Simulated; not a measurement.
Coupled-cluster diagnostics for the cluster Ta2O6H2.

Geometry of the singlet (PBE-D4/def2-SVP):

Cartesian coordinates in Å:
```
Ta -0.193 0.056 -0.560
Ta 1.567 1.452 2.385
O 0.817 1.147 0.688
O -2.021 -0.152 0.504
O 1.062 -1.128 -1.330
O 1.247 0.023 3.277
O -2.052 0.765 -0.684
O -1.485 -1.399 -0.075
H -0.233 0.910 -2.105
H 1.292 -1.674 -2.099
```

In the def2 sets Ta takes a core potential; there is no spin–orbit coupling. Correlated methods freeze 6 core orbitals; core or outer-core shells of Ta are correlated, in sets that lack core-valence functions. The structure holds 2 bonds between oxygen atoms, so isomers without such links may lie far lower. No other spin state of charge 0 was run. Another isomer (singlet) lies 6.37 eV lower at PBE0-D4/def2-TZVP; other spin states weren't run for this one.

(1) Estimate the CCSD(T) correlation energy, the shares of MP2 and (T), T1 and the reference's ⟨S²⟩ for: charge 0, singlet, own geometry in def2-SVP; and the rough time on 4 threads of Arm Neoverse V1 on a shared host.

Answers

(1) 
| state | basis | correlation (eV) | MP2 share (%) | (T) share (%) | T1 | ⟨S²⟩ (pure) | wall time | remarks |
| --- | --- | --- | --- | --- | --- | --- | --- | --- |
| charge 0, singlet, own geometry | def2-SVP | -48.277 | 97.3 | 4.4 | 0.028 | 0.00 (0.00) | 2.8 min | restricted SCF unstable |
Customary marks for T1 are 0.02 (closed shells), 0.045 (open shells) and about 0.05 (3d metals). T1 exceeds 0.02 in 1 of 1 rows and 0.045 in 0; the higher it lies, the less the single-reference result can be trusted.
